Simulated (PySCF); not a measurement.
Isomers of C5H9ClSSi, mass 163.988 u with the commonest isotopes. Method: CAM-B3LYP/def2-SVPD in PySCF (dipole) on a GFN2-xTB geometry, gas phase. One conformer each, none proved a minimum here; rigid rotors.

Task: Order these by dipole moment, largest first.
A. `[CH2:1]=[CH:2]/[C:3]([CH3:4])=[C:5](/[Cl:6])[S:7][SiH3:8]` with C1–C2–C3–C4 1°, C3–C5–S7–Si8 -174°
B. `[CH2:1]=[CH:2]/[C:3]([CH3:4])=[C:5](\[Cl:6])[S:7][SiH3:8]` with C1–C2–C3–C4 0°, C3–C5–S7–Si8 178°
C. `[SiH3:1][CH2:2][C:3](=[S:4])[C:5]1([Cl:6])[CH2:7][CH2:8]1` with Si1–C2–C3–S4 -106°, C2–C3–C5–Cl6 -5°
D. `[CH3:1][C@@H:2]1[CH2:3][CH:4]=[C:5]([Cl:6])[S:7][SiH2:8]1` with C1–C2–C3–C4 171°, C2–C3–C4–C5 64°, C4–C5–S7–Si8 -42°, C5–S7–Si8–C2 27°
E. `[CH:1]#[C:2][CH2:3][S:4][Si@H:5]([Cl:6])[CH2:7][CH3:8]` with C2–C3–S4–Si5 -64°, C3–S4–Si5–Cl6 -49°, S4–Si5–C7–C8 175°
F. `Cl[Si@H]1SCC12CCC2`
G. `[CH2:1]=[CH:2]/[CH:3]=[C:4](\[CH3:5])[S:6][SiH2:7][Cl:8]` with C1–C2–C3–C4 178°, C3–C4–S6–Si7 118°, C4–S6–Si7–Cl8 -42°

Result: D (3.42 D), F (2.53 D), C (1.64 D), G (1.11 D), E (0.82 D), A (0.55 D), B (0.14 D).

Task: Order these by rotational constant A, largest first.
A. `[CH:1]#[C:2][CH2:3][S:4][Si@H:5]([Cl:6])[CH2:7][CH3:8]` with C2–C3–S4–Si5 -64°, C3–S4–Si5–Cl6 -49°, S4–Si5–C7–C8 175°
B. `Cl[Si@H]1SCC12CCC2`
C. `[SiH3:1][CH2:2][C:3](=[S:4])[C:5]1([Cl:6])[CH2:7][CH2:8]1` with Si1–C2–C3–S4 -106°, C2–C3–C5–Cl6 -5°
D. `[CH3:1][C@@H:2]1[CH2:3][CH:4]=[C:5]([Cl:6])[S:7][SiH2:8]1` with C1–C2–C3–C4 171°, C2–C3–C4–C5 64°, C4–C5–S7–Si8 -42°, C5–S7–Si8–C2 27°
E. `[CH2:1]=[CH:2]/[C:3]([CH3:4])=[C:5](\[Cl:6])[S:7][SiH3:8]` with C1–C2–C3–C4 0°, C3–C5–S7–Si8 178°
F. `[CH2:1]=[CH:2]/[C:3]([CH3:4])=[C:5](/[Cl:6])[S:7][SiH3:8]` with C1–C2–C3–C4 1°, C3–C5–S7–Si8 -174°
G. `[CH2:1]=[CH:2]/[CH:3]=[C:4](\[CH3:5])[S:6][SiH2:7][Cl:8]` with C1–C2–C3–C4 178°, C3–C4–S6–Si7 118°, C4–S6–Si7–Cl8 -42°

Result: E (2375 MHz), D (2285 MHz), F (2095 MHz), A (1794 MHz), G (1752 MHz), B (1497 MHz), C (1365 MHz).

Task: Order these by rotational constant B, largest first.
A. `[CH2:1]=[CH:2]/[C:3]([CH3:4])=[C:5](/[Cl:6])[S:7][SiH3:8]` with C1–C2–C3–C4 1°, C3–C5–S7–Si8 -174°
B. `[CH2:1]=[CH:2]/[CH:3]=[C:4](\[CH3:5])[S:6][SiH2:7][Cl:8]` with C1–C2–C3–C4 178°, C3–C4–S6–Si7 118°, C4–S6–Si7–Cl8 -42°
C. `[CH3:1][C@@H:2]1[CH2:3][CH:4]=[C:5]([Cl:6])[S:7][SiH2:8]1` with C1–C2–C3–C4 171°, C2–C3–C4–C5 64°, C4–C5–S7–Si8 -42°, C5–S7–Si8–C2 27°
D. `[CH2:1]=[CH:2]/[C:3]([CH3:4])=[C:5](\[Cl:6])[S:7][SiH3:8]` with C1–C2–C3–C4 0°, C3–C5–S7–Si8 178°
E. `[SiH3:1][CH2:2][C:3](=[S:4])[C:5]1([Cl:6])[CH2:7][CH2:8]1` with Si1–C2–C3–S4 -106°, C2–C3–C5–Cl6 -5°
F. `Cl[Si@H]1SCC12CCC2`

Result: E (1179 MHz), F (1132 MHz), C (789.2 MHz), A (763.5 MHz), D (723.7 MHz), B (684.4 MHz).

```json
{"SMILES": "C[C@@H]1CC=C(Cl)S[SiH2]1", "point group": "C1", "Ia (u·Å²)": "221.13", "Ib (u·Å²)": "640.36", "Ic (u·Å²)": "792.83", "κ": "-0.82", "μa (D)": "3.12", "μb (D)": "1.35", "μc (D)": "0.41"}
{"SMILES": "C=C/C(C)=C(/Cl)S[SiH3]", "point group": "near Cs", "Ia (u·Å²)": "241.24", "Ib (u·Å²)": "661.95", "Ic (u·Å²)": "892.80", "κ": "-0.74", "μa (D)": "0.06", "μb (D)": "0.53", "μc (D)": "0.16"}
{"SMILES": "[SiH3]CC(=S)C1(Cl)CC1", "point group": "C1", "Ia (u·Å²)": "370.32", "Ib (u·Å²)": "428.72", "Ic (u·Å²)": "699.50", "κ": "0.42", "μa (D)": "0.17", "μb (D)": "1.62", "μc (D)": "0.19"}
{"SMILES": "Cl[Si@H]1SCC12CCC2", "point group": "C1", "Ia (u·Å²)": "337.57", "Ib (u·Å²)": "446.53", "Ic (u·Å²)": "671.51", "κ": "0.02", "μa (D)": "2.45", "μb (D)": "0.49", "μc (D)": "0.43"}
{"SMILES": "C=C/C=C(\\C)S[SiH2]Cl", "point group": "C1", "Ia (u·Å²)": "288.53", "Ib (u·Å²)": "738.39", "Ic (u·Å²)": "863.17", "κ": "-0.83", "μa (D)": "0.23", "μb (D)": "0.02", "μc (D)": "1.09"}
{"SMILES": "C=C/C(C)=C(\\Cl)S[SiH3]", "point group": "near Cs", "Ia (u·Å²)": "212.81", "Ib (u·Å²)": "698.30", "Ic (u·Å²)": "901.76", "κ": "-0.82", "μa (D)": "0.11", "μb (D)": "0.07", "μc (D)": "0.05"}
{"SMILES": "C#CCS[Si@H](Cl)CC", "point group": "C1", "Ia (u·Å²)": "281.71", "Ib (u·Å²)": "696.85", "Ic (u·Å²)": "780.89", "κ": "-0.86", "μa (D)": "0.47", "μb (D)": "0.23", "μc (D)": "0.63"}
```

Cost: 7 timed runs behind this (TDDFT CAM-B3LYP/def2-SVPD; inputs of 17 atoms) took 1.8 to 2.5 min of wall time each (median 2.3 min), on one thread of Arm Neoverse N1 or Arm Neoverse V1. The hosts were shared, so the times are rough.
